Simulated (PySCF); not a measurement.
## Dipole moment and polarisability of Cu(AsMe3)(NH2)

Species: Cu(AsMe3)(NH2), C3H11AsCuN (singlet state).
Structure used (PBE0-D3(BJ)/def2-SVP), in Å, numbered top down from 1:
```xyz
17
C3H11AsCuN angstrom
Cu    -0.0127   -0.0736   -2.0728
As     0.0104   -0.0393    0.2018
C      0.7160    1.5621    1.0485
C     -1.7125   -0.1923    1.0875
C      1.0238   -1.4150    1.1319
H      0.6687    1.4815    2.1443
H      0.1322    2.4324    0.7167
H      1.7595    1.7058    0.7355
H     -2.3619    0.6316    0.7601
H     -2.1853   -1.1414    0.7988
H     -1.5970   -0.1568    2.1806
H      0.6316   -2.4028    0.8519
H      2.0776   -1.3589    0.8243
H      0.9513   -1.2848    2.2216
N     -0.0384   -0.2135   -3.8975
H      0.7616    0.2352   -4.3473
H     -0.8534    0.2292   -4.3258
```

Level: CAM-B3LYP/def2-SVPD (PySCF), static field, nuclei fixed, core orbitals frozen in the response. The polarisability tensor in these axes (au):

```
x    94.46   0.05   0.52
y     0.05  96.68   2.19
z     0.52   2.19 119.44
```

Problem. Give the principal values, the mean and the anisotropy Δα = √{½[(α1 − α2)² + (α2 − α3)² + (α1 − α3)²]}.

Solution. Principal values 94.45, 96.47 and 119.66 au; mean 103.53 au = 15.34 Å³ = 17.07 × 10⁻⁴⁰ C²·m²/J; Δα = 24.27 au (23 % of the mean).

Problem. What is the dipole moment, and where does it point?

Solution. (0.06, 1.09, 6.78) D, 6.87 D in size, pointing from the negative to the positive side. Measured along this direction, the outermost atoms are H16 and H17 at the negative end and H6 at the positive end.

Problem. Form Σ f/ω² (atomic units) for the 15 lowest TDDFT singlets, given as eV and f, and set it beside the mean polarisability, which is this sum over all singlets: 4.04, 0.0070; 4.42, 0.0133; 4.54, 0.1153; 4.94, 0.0389; 5.09, 0.0343; 5.48, 0.0017; 5.50, 0.0028; 5.52, 0.0082; 5.56, 0.0152; 5.73, 0.0021; 5.75, 0.0057; 5.76, 0.0049; 5.93, 0.0265; 5.95, 0.0156; 6.18, 0.0397.

Solution. They add up to 9.74 au, 9.4 % of the 103.53 au; the largest single term is 4.14 au, from the state at 4.54 eV. Terms in order: 0.32, 0.51, 4.14, 1.18, 0.98, 0.04, 0.07, 0.20, 0.36, 0.05, 0.13, 0.11, 0.56, 0.33, 0.77 au. Higher excitations give the rest. The strengths listed sum to 0.331.

Problem. Give the principal axes and the span of the nuclei along them.

Solution. Largest value along (0.02, 0.10, 1.00), where the nuclei span 6.59 Å; middle along (0.00, 1.00, -0.10), 4.83 Å; least along (1.00, 0.00, -0.02), 4.44 Å. The response follows the extents in order.

Problem. Find the Langevin capture rate constant for O2+ (31.990 u) meeting this molecule (198.940 u), k = 2.342 × 10⁻⁹ cm³/s × √(α in Å³ / reduced mass in u).

Solution. The reduced mass is 27.56 u, so k = 1.75 × 10⁻⁹ cm³/s. The formula leaves out the permanent dipole, which adds to the capture rate.

Geometry: PBE0-D3(BJ)/def2-SVP; no solvent, vibrations or thermal averaging. The calculation is non-relativistic, for arsenic too.

Cost: the TDDFT CAM-B3LYP/def2-SVPD run behind this (17 atoms in its input) took 1.9 min on one thread of Arm Neoverse V2, with a peak memory of 1.4 GiB. The host was shared, so the time is rough.
